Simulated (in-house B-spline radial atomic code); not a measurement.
Radial electron density of Ra VII (Ra6+), [Xe] 4f14 5d10 6s2 6p2. Computed with a B-spline radial code for spherical atoms: Dirac-Kohn-Sham wB97X, spherical fractional occupations, Fermi nucleus of rms radius 5.7211 fm.

Caution: exact exchange at fractional occupations of open shells leaves self-interaction of up to several eV.

Columns: r (bohr), 4πr²n(r) (electrons per bohr), bar.

```
0.000352    3.986 #
0.000438    5.544 #
0.000545     7.66 ##
0.000678    10.51 ###
0.000844    14.34 ####
 0.00105    19.38 #####
 0.00131    26.04 #######
 0.00163    34.45 #########
 0.00203    44.98 ############
 0.00252    57.51 ###############
 0.00314    72.26 ###################
  0.0039    88.16 #######################
 0.00486    104.5 ###########################
 0.00605    118.9 ###############################
 0.00752    129.2 ##################################
 0.00936    133.4 ###################################
  0.0117    130.7 ##################################
  0.0145    123.7 ################################
   0.018    117.8 ###############################
  0.0225    120.3 ###############################
  0.0279    134.4 ###################################
  0.0348    155.5 #########################################
  0.0433    168.2 ############################################
  0.0539    161.2 ##########################################
   0.067    142.2 #####################################
  0.0834    135.6 ###################################
   0.104    151.5 ########################################
   0.129    161.2 ##########################################
   0.161    136.1 ####################################
     0.2    101.8 ###########################
   0.249    100.3 ##########################
    0.31    113.6 ##############################
   0.386    96.14 #########################
    0.48    59.11 ###############
   0.597     38.2 ##########
   0.743    32.67 #########
   0.925     25.1 #######
    1.15    14.97 ####
    1.43    8.028 ##
    1.78    4.207 #
    2.22    1.782 
    2.76   0.4758 
    3.44  0.06873 
    4.28   0.0049 
    5.32 0.0001462 
    6.62 1.233e-06
```

On this grid the curve has 4 maxima, near 0.00936, 0.0433, 0.129, 0.31 bohr.

The 6p3/2 radial function P(r) = rR(r), positive near the nucleus, with its small component Q(r) (sign convention: Q ≈ (P' + κP/r)/2c):

```csv
r (bohr),P,Q
0.00105,0.001179,-0.0001962
0.00163,0.002641,-0.0004392
0.00252,0.00579,-0.0009648
0.0039,0.01244,-0.002082
0.00605,0.02589,-0.004374
0.00936,0.05075,-0.008715
0.0145,0.09107,-0.01613
0.0225,0.1404,-0.02652
0.0348,0.1615,-0.03567
0.0539,0.08228,-0.03338
0.0834,-0.1177,-0.0108
0.129,-0.2185,0.01726
0.2,0.07238,0.01501
0.31,0.3136,-0.01027
0.48,-0.1666,-0.008982
0.743,-0.4538,0.007758
1.15,0.3229,0.005024
1.78,0.8848,-0.003668
2.76,0.4437,-0.003027
4.28,0.05341,-0.000402
6.62,0.0009219,-8.687e-06
```

Time and hardware: the run behind this took 12 s of wall time on one thread (processor not recorded).
